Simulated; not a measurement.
Two structures, one formula

Two relaxed structures of C₂H₅BSi, singlet (PBE0-D4/def2-TZVP; forces vanish, vibrations not checked).

A:

B1  (0.104, 1.408, -0.852)
C2  (0.056, 0.141, -1.544)
Si3  (-0.026, -0.426, 0.091)
C4  (-0.121, -1.361, 1.494)
H5  (0.172, 2.585, -0.992)
H6  (0.051, 1.187, 0.472)
H7  (0.069, -0.181, -2.570)
H8  (-0.179, -2.440, 1.424)
H9  (-0.127, -0.912, 2.477)
(Å)

B:

```json
{"atom": "B1", "x (Å)": "-0.1151", "y (Å)": "0.2093", "z (Å)": "-1.6853"}
{"atom": "C2", "x (Å)": "-0.0535", "y (Å)": "1.2530", "z (Å)": "-0.6421"}
{"atom": "Si3", "x (Å)": "-0.1054", "y (Å)": "-0.7331", "z (Å)": "-0.0589"}
{"atom": "C4", "x (Å)": "0.0026", "y (Å)": "-1.3462", "z (Å)": "1.5169"}
{"atom": "H5", "x (Å)": "0.5428", "y (Å)": "2.1595", "z (Å)": "-0.7469"}
{"atom": "H6", "x (Å)": "-0.7074", "y (Å)": "1.3213", "z (Å)": "0.2368"}
{"atom": "H7", "x (Å)": "0.3746", "y (Å)": "0.1102", "z (Å)": "-2.7592"}
{"atom": "H8", "x (Å)": "-0.4101", "y (Å)": "-2.3205", "z (Å)": "1.7509"}
{"atom": "H9", "x (Å)": "0.4652", "y (Å)": "-0.8022", "z (Å)": "2.3312"}
```

Program: an electronic-structure code. Basis: def2-TZVPP. Cores are frozen in the correlated methods. B3LYP uses VWN-RPA correlation.

(1) Which structure is lower at CCSD(T), and by how much? (To be estimated.)

T1 diagnostic: at most 0.016.

Results:

(1) Computed: A, by 9.21 kcal/mol (electronic energy, against the other). By their contacts, A is C₂H₅BSi ([CH2][Si]12[H][BH]1[CH]2) and B is C₂H₅BSi ([CH2][Si]1[BH][CH2]1).

All methods give the same order:

| method | E(B) − E(A) (kcal/mol) |
| --- | --- |
| PBE-D4 | 7.57 |
| r2SCAN-D4 | 10.00 |
| PBE0-D4 | 9.63 |
| B3LYP-D4 | 8.72 |
| wB97M-V | 10.71 |
| HF | 13.41 |
| MP2 | 10.94 |
| CCSD | 10.13 |
| CCSD(T) | 9.21 |

Labels in which every atom is bracketed show which atoms are joined, not bond orders.

For scale, one of the runs: CCSD(T)/def2-TZVPP, 205 basis functions, launched by `dft run in.yaml --threads 2 --pin off --events-out ev --progress --plain --max-ram 4352MiB`. Time: 54 s of wall clock on 2 CPU threads of an Arm Neoverse V2; the host was shared. Peak host memory: 2.6 GiB.
